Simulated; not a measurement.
Species: the rhenium ion Re+. Configuration: [Xe] 4f14 5d5 6s1 (the NIST ground configuration).

Calculated with a radial shooting solver on a logarithmic mesh with Libxc functionals: Dirac Kohn-Sham, PBE, spin-unpolarised, spherical densities, finite nucleus; open shells are shared between the two j in proportion to 2j + 1; Fermi nuclear charge, rms radius 5.3698 fm.

Energy parts (eV):
part                       energy
total                  -454827.87
kinetic                 514077.14
electron-nucleus      -1137061.52
Hartree                 177208.96
exchange-correlation     -9052.45

Orbitals (lengths in bohr, moments of r in powers of bohr; <r^-3> diverges for s and p1/2; r(max) is where P^2 peaks; r(90%) holds 90 % of the orbital's charge):
| orbital | occ. | eigenvalue (eV) | <r^-3> | <r^4> | r(90%) | r(max) |
|---|---|---|---|---|---|---|
| 1s1/2 | 2 | -71540.00 | - | 5.462e-07 | 0.0329 | 0.01124 |
| 2s1/2 | 2 | -12401.97 | - | 0.00008128 | 0.118 | 0.06473 |
| 2p1/2 | 2 | -11869.80 | - | 0.00004881 | 0.104 | 0.04802 |
| 2p3/2 | 4 | -10430.19 | 17110 | 0.00007195 | 0.115 | 0.05496 |
| 3s1/2 | 2 | -2877.051 | - | 0.002993 | 0.290 | 0.1822 |
| 3p1/2 | 2 | -2638.903 | - | 0.002634 | 0.281 | 0.1705 |
| 3p3/2 | 4 | -2326.272 | 3891 | 0.003510 | 0.302 | 0.1847 |
| 3d3/2 | 4 | -1925.390 | 674.2 | 0.002372 | 0.275 | 0.1445 |
| 3d5/2 | 6 | -1857.525 | 570.6 | 0.002588 | 0.281 | 0.1485 |
| 4s1/2 | 2 | -606.4855 | - | 0.06979 | 0.633 | 0.4131 |
| 4p1/2 | 2 | -507.0160 | - | 0.07591 | 0.647 | 0.4125 |
| 4p3/2 | 4 | -434.0866 | 908.6 | 0.1011 | 0.695 | 0.4423 |
| 4d3/2 | 4 | -270.5782 | 138.6 | 0.1282 | 0.739 | 0.4382 |
| 4d5/2 | 6 | -257.1022 | 114.8 | 0.1403 | 0.756 | 0.4476 |
| 4f5/2 | 6 | -51.3510 | 21.57 | 0.3894 | 0.947 | 0.4144 |
| 4f7/2 | 8 | -48.8394 | 20.54 | 0.4176 | 0.963 | 0.4193 |
| 5s1/2 | 2 | -92.7741 | - | 2.148 | 1.49 | 0.9387 |
| 5p1/2 | 2 | -62.7225 | - | 3.289 | 1.66 | 1.004 |
| 5p3/2 | 4 | -51.7585 | 133.9 | 4.684 | 1.81 | 1.087 |
| 5d3/2 | 2 | -13.5064 | 9.918 | 29.08 | 2.85 | 1.391 |
| 5d5/2 | 3 | -12.5779 | 7.893 | 34.17 | 2.96 | 1.435 |
| 6s1/2 | 1 | -12.6797 | - | 132.1 | 4.19 | 2.479 |

The highest occupied level is 5d5/2 at -12.578 eV. The density falls to 0.001 e/bohr^3 at r = 4.24 bohr. The electron density at the nucleus is 1.547e+06 e/bohr^3. For comparison, the ionisation energy in NIST's Atomic Spectra Database is 16.6 eV (semi-empirical). In exact Kohn-Sham theory the highest level is minus the ionisation energy, but local and semilocal functionals leave it too shallow, through self-interaction and a potential that decays too fast; potentials with the right tail come closer. Summed over all electrons, <r^2> = 53.59 bohr^2, which gives a Langevin (diamagnetic) susceptibility term of -42.4 x 10^-6 cm^3/mol.

Beside tabulated values, note that spin-unpolarised runs miss the spin-polarisation part of the exchange energy of open shells.

Run time: the run behind this needed 0.17 s (wall time) on one thread (processor not recorded).
